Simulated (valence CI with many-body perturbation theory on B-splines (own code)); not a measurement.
**Db⁸¹⁺: magnetic and hyperfine properties of the levels**

Computed by valence CI with perturbative core correlation (CI+MBPT): six valence electrons over a frozen Dirac-Fock core [Ar], a basis of 7 s, 7 p, 8 d, 6 f, 4 g, 1 h functions for each j, with the one-electron correlation potential Σ1 (screened to all orders), the two-electron term Σ2, the three-electron term Σ3, Breit, model QED; selected single and double excitations, second order for the rest, scaled by the run's own slope (own B-spline code, finite nucleus).

No measured spectrum was set against this ion. As an estimate, large intervals hold to a few tenths of a per cent, small ones and those within an open d or f shell to about a per cent. Among the levels kept, up to 400 cm⁻¹ of a level comes from second order outside the variational space, and about a tenth of that is noise between levels of different J, which matters for small intervals. The list stops below the first excitations out of the core. Only levels of the ground parity were solved; by the run's estimate the other parity begins above the list, which can be wrong where configurations are misplaced.

A/g_I is the dipole constant over the nuclear g factor μ/I (μ in nuclear magnetons, uniformly magnetised nucleus), B/Q the quadrupole constant per barn. Both hold the static response of the core; the bare values leave it out. Large factors of s and p1/2 electrons are usually good to 5 to 10 %; those of open d and f shells near neutrality can be off by tens of per cent, and small factors of p3/2, d and f electrons come from cancelling terms and can be off by a factor of two or in sign, in half-filled shells by more. B is blank for J = 1/2, where it vanishes, and for nearly pure S terms. Energies count from the lowest level. Levels with J = 0 are left out.

Levels are named by their leading jj configuration (3d3/2^4 stands for four electrons in 3d with j = 3/2), which in mixed levels can hold well under half, so a name can repeat and another be missing. Letters in brackets count levels of one name in rising energy.

```
                    Level  E (eV)      g  A/g_I (MHz)  A/g_I bare  B/Q (MHz/b)  B/Q bare
    (3d3/2^4 3d5/2^2) J=4    0.00  1.188       131000      134000       233000    231000
    (3d3/2^4 3d5/2^2) J=2   14.34  1.198       129000      133000      -158000   -157000
(3d3/2^3 3d5/2^3) J=4 [a]  354.84  1.171       135000      138000       233000    233000
(3d3/2^3 3d5/2^3) J=3 [a]  355.92  1.276        80300       84700       -15400    -16100
    (3d3/2^3 3d5/2^3) J=6  363.52  1.077       193000      195000      -282000   -282000
(3d3/2^3 3d5/2^3) J=1 [a]  364.71  1.173       150000      153000       -78900    -77900
    (3d3/2^3 3d5/2^3) J=5  365.17  1.113       169000      172000       141000    141000
(3d3/2^3 3d5/2^3) J=2 [a]  379.37  0.999       232000      234000      -165000   -164000
(3d3/2^3 3d5/2^3) J=3 [b]  381.22  1.057       203000      205000       -20600    -21900
(3d3/2^3 3d5/2^3) J=4 [b]  403.79  1.037       215000      217000      -250000   -250000
(3d3/2^3 3d5/2^3) J=3 [c]  407.21  1.042       213000      215000      -276000   -275000
(3d3/2^3 3d5/2^3) J=1 [b]  407.91  1.289        53900       58000       171000    170000
(3d3/2^3 3d5/2^3) J=2 [b]  408.61  1.102       176000      179000       360000    359000
```

The run behind this needed 3.7 min of wall time on one thread of Intel Xeon at 2.3 GHz. The host was shared, so the time is rough.
